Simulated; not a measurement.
Gas-phase reaction (SMILES): CB(C)Br [bromo(dimethyl)borane] → [CH2]B(C)Br + H atom; the C-H bond at the site shown breaks (other sites are not compared here).

Each molecule is optimised on its own at B3LYP-D3(BJ)/def2-TZVP, one conformer each, not searched for the lowest. Valence correlation only, unless marked. UHF or UKS for open shells. Spin-orbit coupling is left out. The frozen core is the preceding noble-gas configuration, with the filled d and f shells of earlier blocks. Non-relativistic. CBS marks a two-point X^-3 extrapolation of the correlation energy; Hartree-Fock from the larger set. The bracket is a focal-point correction in the basis named. Thermal terms are rigid-rotor harmonic-oscillator values from B3LYP-D3(BJ) frequencies at 298.15 K and 1 atm. 1 Eh = 627.5095 kcal/mol. Atoms have translation alone. Electronic entropy comes from spin alone.

```csv
species,"E, RI-MP2/CBS(cc-pVTZ,cc-pVQZ)+[CCSD(T)-MP2]/cc-pVTZ (Eh)","E, r2SCAN-D4/def2-TZVPD (unnamed code + dftd4) (Eh)",H - E (Eh),G - E (Eh)
CB(C)Br,-2677.24820,-2678.83800,0.08459,0.04699
[CH2]B(C)Br,-2676.58437,-2678.18257,0.07201,0.03401
H atom,-0.49995,-0.49993,0.00236,-0.01065
```

**Question.** Work out ΔE and ΔH, ΔG, ΔS and the equilibrium constant at 298.15 K at the first level, then ΔH at the second.

**Answer.** 
1. ΔE = [(-2676.58437) + (-0.49995)] - [(-2677.24820)] = 0.16388 Eh = 102.8 kcal/mol at RI-MP2/CBS(cc-pVTZ,cc-pVQZ)+[CCSD(T)-MP2]/cc-pVTZ.
2. The terms H - E add up to -0.01022 Eh, so ΔH = (0.16388 + (-0.01022))×627.5095 = 96.4 kcal/mol.
3. The terms G - E add up to -0.02363 Eh, so ΔG = 88.0 kcal/mol, and ΔS = (-0.01022 - (-0.02363))×627509.5/298.15 = 28.2 cal/(mol K).
4. log10 K = -ΔG/(RT ln 10) = -64.5, with RT ln 10 = 1.3642 kcal/mol.
5. With ΔH and ΔS taken as constant, ΔG changes sign near ΔH/ΔS = 3420 K, a rough figure that leaves out heat capacities.
6. At r2SCAN-D4/def2-TZVPD the same steps give ΔE = 97.6 and ΔH = 91.2 kcal/mol, a shift of -5.2 from the first level.
7. These values are not checked against measurement here, since the tables used lack a sound gas-phase enthalpy of formation for at least one species.
